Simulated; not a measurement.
The numbers below are computed, except where a source is named.
Problem. Bk, configuration [Rn] 5f9 7s2 (the NIST ground configuration). Level of theory: Dirac Kohn-Sham, Slater X-alpha with alpha = 0.667, spin-unpolarised, spherical densities, finite nucleus; open shells fill j = l - 1/2 first; Fermi nuclear charge, rms radius 5.82 fm (estimated from 0.836 A^(1/3) + 0.57 fm) (a radial shooting solver on a logarithmic mesh with Libxc functionals). Some entries of the table are withheld. Estimate them.

orbital  occ.  eigenvalue (eV)  r(max) (bohr)
1s1/2       2        -131601.3       0.007368
2s1/2       2        -25085.31        0.04475
2p1/2       2              (1)        0.03138
2p3/2       4              (2)        0.04099
3s1/2       2        -6436.040         0.1267
3p1/2       2        -6056.930         0.1167
3p3/2       4        -4891.253         0.1357
3d3/2       4        -4286.836         0.1038
3d5/2       6        -4057.571         0.1088
4s1/2       2        -1686.261         0.2811
4p1/2       2        -1511.060         0.2763
4p3/2       4        -1198.854         0.3126
4d3/2       4        -919.3265            (3)
4d5/2       6        -862.9980            (4)
4f5/2       6        -494.4263         0.2596
4f7/2       8        -479.0992         0.2640
5s1/2       2        -381.1098         0.5753
5p1/2       2        -309.9055         0.5882
5p3/2       4        -230.8985         0.6617
5d3/2       4        -126.1977         0.7053
5d5/2       6        -114.4552         0.7288
6s1/2       2         -52.8221            (5)
6p1/2       2         -31.9948          1.320
6p3/2       4         -19.9074          1.537
7s1/2       2          -3.2871          3.347
5f5/2       6          -2.9857         0.8920
5f7/2       3          -1.5505         0.9113

Solution. 
(1) 2p1/2 eigenvalue (eV): -24273.36
(2) 2p3/2 eigenvalue (eV): -19282.52
(3) 4d3/2 r(max) (bohr): 0.2994
(4) 4d5/2 r(max) (bohr): 0.3096
(5) 6s1/2 r(max) (bohr): 1.215

Time and hardware: the calculation behind this took 0.16 s on one thread (processor not recorded).
